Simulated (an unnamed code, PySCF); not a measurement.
C2H6ClFSi (SMILES C[Si](C)(F)Cl), singlet, geometry from GFN2-xTB. Base run: CASSCF(6,6)/STO-3G run with PySCF.

Here is a job for PySCF.
```python
from pyscf import gto, scf, mcscf
import numpy

mol = gto.M(
    atom='''
C     1.705692   -1.073961    0.082236
Si    0.107653   -0.075411    0.263087
C    -1.222063   -0.896988    1.330982
F     0.509241    1.308431    1.008513
Cl   -0.624466    0.478527   -1.531912
H     2.445675   -0.524448   -0.494042
H     1.534621   -2.020075   -0.421992
H     2.142136   -1.291169    1.052670
H    -2.089000   -0.250342    1.440088
H    -1.563823   -1.832785    0.899557
H    -0.845782   -1.110559    2.327078
''',
    basis='sto-3g',
    charge=0,
    spin=0,
    verbose=4,
)

mf = scf.RHF(mol)
mf.kernel()
mc = mcscf.CASSCF(mf, 6, 6)
mc.fix_spin_(ss=0.0)
mc.kernel()
occ = numpy.linalg.eigvalsh(mc.fcisolver.make_rdm1(mc.ci, mc.ncas, mc.nelecas))[::-1]
ss = mc.fcisolver.spin_square(mc.ci, mc.ncas, mc.nelecas)[0]
print('natural occupations', occ.round(4), ' <S^2>', round(ss, 4))
```

Programs used: unnamed code, PySCF; a row that names a program was run with it.

Variants of this job, named by their change:

```json
[
 {"change": "base", "ΔE vs base (kcal/mol)": "0.000", "natural occupations": "1.99 1.98 1.97 0.03 0.02 0.01", "<S^2> of the state": "0.00"},
 {"change": "active space = 8 electrons, 9 orbitals", "ΔE vs base (kcal/mol)": "-7.82", "natural occupations": "2.00 1.98 1.98 1.97 0.03 0.02 0.02 0.00 0.00", "<S^2> of the state": "0.00"},
 {"change": "active space = 10 electrons, 9 orbitals", "ΔE vs base (kcal/mol)": "-12.31", "natural occupations": "2.00 1.99 1.98 1.98 1.97 0.03 0.02 0.02 0.01", "<S^2> of the state": "0.00"},
 {"change": "fix_spin_ = off", "ΔE vs base (kcal/mol)": "0.000", "natural occupations": "1.99 1.98 1.97 0.03 0.02 0.01", "<S^2> of the state": "0.00"},
 {"change": "code = unnamed", "ΔE vs base (kcal/mol)": "-3.61", "natural occupations": "-", "<S^2> of the state": "-"},
 {"change": "solver = newton", "ΔE vs base (kcal/mol)": "5.75", "natural occupations": "1.99 1.99 1.97 0.03 0.01 0.00", "<S^2> of the state": "0.00"},
 {"change": "active space = 6 electrons, 4 orbitals", "ΔE vs base (kcal/mol)": "19.05", "natural occupations": "2.00 2.00 1.99 0.01", "<S^2> of the state": "0.00"},
 {"change": "active space = 8 electrons, 7 orbitals", "ΔE vs base (kcal/mol)": "-3.99", "natural occupations": "1.99 1.99 1.98 1.97 0.03 0.02 0.02", "<S^2> of the state": "0.00"},
 {"change": "code = unnamed; correction = SC-NEVPT2, all electrons", "ΔE vs base (kcal/mol)": "___", "natural occupations": "-", "<S^2> of the state": "-"},
 {"change": "start = MP2 natural orbitals", "ΔE vs base (kcal/mol)": "___", "natural occupations": "1.99 1.98 1.97 0.03 0.02 0.01", "<S^2> of the state": "0.00"},
 {"change": "orbitals = fixed (CASCI); correction = SC-NEVPT2", "ΔE vs base (kcal/mol)": "___", "natural occupations": "___", "<S^2> of the state": "0.00"}
]
```

**Question.** What belongs in the gaps?

**Answer.** 
- code = unnamed; correction = SC-NEVPT2, all electrons, ΔE vs base (kcal/mol): -83.8
- start = MP2 natural orbitals, ΔE vs base (kcal/mol): 0.67
- orbitals = fixed (CASCI); correction = SC-NEVPT2, ΔE vs base (kcal/mol): -77.3
- orbitals = fixed (CASCI); correction = SC-NEVPT2, natural occupations: 2.00 2.00 2.00 0.00 0.00 0.00

Active orbitals are taken around the Fermi level unless the row says otherwise; CASSCF can end in different local minima, and two programs can end on different orbitals. State-averaged rows give the lowest state.
